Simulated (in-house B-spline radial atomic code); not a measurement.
Results of a calculation; reference values are marked as such.
# Extrapolating the RPA correlation energy in partial waves: Rn⁶⁺

All-electron RPA on PBE0 orbitals from a B-spline radial code for spherical atoms, scalar-relativistic (spin-free one-electron X2C), finite nucleus, configuration [Xe] 4f14 5d10 6s2. Without the two-electron picture change, the correlation of inner shells comes somewhat too large for so heavy an element. With empty states up to angular momentum L the sums are:

```csv
L,E_c(L) (hartree)
5,-6.222557
6,-6.630968
7,-6.853764
8,-6.980935
9,-7.056370
```

For large l each further wave adds A/(l + 1/2)⁴, because the basis must build the cusp where two electrons meet.

Question: Estimate the limit from L = 8 and L = 9.

Answer: Wave 9 adds -0.075435, against a sum of (l + 1/2)⁻⁴ of 1.22774e-04, so A = -614.42. The sum over l > 9 is ζ(4, 10.5) = 3.3168e-04, close to 1/(3 × 10³) = 3.3333e-04. The tail is -0.203792 and the limit -7.26016 hartree.

Question: How good is the estimate?

Answer: A run to L = 11 sums to -7.13319 and extrapolates to -7.23424 hartree, 10.68 millihartree from the run before, so it has not settled and is itself too deep. The estimate differs from that by -25.92 millihartree, while the bare sum at L = 9 misses 177.9 millihartree (2.5 %).

Run times: 7 timed runs behind this took 4.6 to 8.6 s of wall time each (median 6.8 s), on one thread (processor not recorded).
